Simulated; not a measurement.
Reactions of C₂H₇AlO (`[CH3][Al]([CH3])[OH]`).

Calculated with an electronic-structure code (gas phase, PBE0-D4/def2-TZVP geometries, no zero-point term in ΔE). CCSD(T)/CBS adds triple-zeta CCSD(T) − MP2 to the extrapolated MP2 energy (def2 sets, frozen cores). This one scheme is used for every species. Functionals use def2-TZVPP. Open shells (•) are unrestricted, without spin–orbit coupling. def2 core potentials past Kr. For Br, Sn outer-core shells are correlated without core-valence functions, which leaves a few kJ/mol of doubt a bond. Scalar relativity is left out up to krypton. One conformer a species, not always the lowest.

| reaction | ωB97M-V (kJ/mol) | ωB97X-V (kJ/mol) | HF/CBS(def2) (kJ/mol) | CCSD(T)/CBS(def2) (kJ/mol) |
| --- | --- | --- | --- | --- |
| `[CH3][Al]([CH3])[OH]` + `FB(Br)Br` → `[CH3][Al]([CH3])[F]` + `OB(Br)Br` | -54 | -54 | -55 | -56 |
| `[CH3][Al]([CH3])[OH]` + `[CH3][Zn][F]` → `[CH3][AlH][OH]` + `C[CH2][Zn][F]` | 64 | 60 | 56 | 63 |
| `[CH3][Al]([CH3])[OH]` + `O=C/C=C\O` → `[CH3][Al-]1([CH3])[O]C=CC=[O+]1` + H₂O | -115 | -116 | -133 | -117 |
| `[CH3][Al]([CH3])[OH]` + `[CH3]`• → `[CH2][Al]([CH3])[OH]`• + CH₄ | -30 | -32 | -34 | -30 |
| `[CH3][Al]([CH3])[OH]` + `[CH3][Al-]1([Cl])[O]C=CC=[O+]1` → `[CH3][Al-]1([OH])[O]C=CC=[O+]1` + `[CH3][Al]([CH3])[Cl]` | 7 | 7 | 6 | 7 |
| `[CH3][Al]([CH3])[OH]` + `[SnH4]` → `[CH3][Al]([CH3])[SnH3]` + H₂O | 104 | 104 | 115 | 91 |
| `[CH3][Al]([CH3])[OH]` + `[OH]`• → `[CH2][Al]([CH3])[OH]`• + H₂O | -77 | -74 | -43 | -87 |
| `[CH3][Al]([CH3])[OH]` + `CCSSCC` → `C[CH2][Al]([CH3])[OH]` + `CCSSC` | 24 | 23 | 20 | 25 |
| `[CH3][Al]([CH3])[OH]` + `COB(O)F` → `C[O][Al]([CH3])[OH]` + `CB(O)F` | -20 | -22 | -22 | -21 |

Largest T1 diagnostic: 0.018, for `O=C/C=C\O`.

Wall times of runs on species here (2 to 17 atoms): PBE0-D4/def2-TZVPP single point (25 runs), 0.2 to 13 s each on 2 to 4 threads, plus one NVIDIA H100 GPU for 4 of the runs; PBE0-D4/def2-TZVP vibrational analysis (23 runs), 0.8 s to 4.7 min each on 2 to 4 threads, plus one NVIDIA H100 GPU for 3 of the runs. They ran on various AMD EPYC, Arm Neoverse and Intel Xeon processors (where recorded). Some hosts and some GPUs were shared, so the times are rough. The program was a development build.
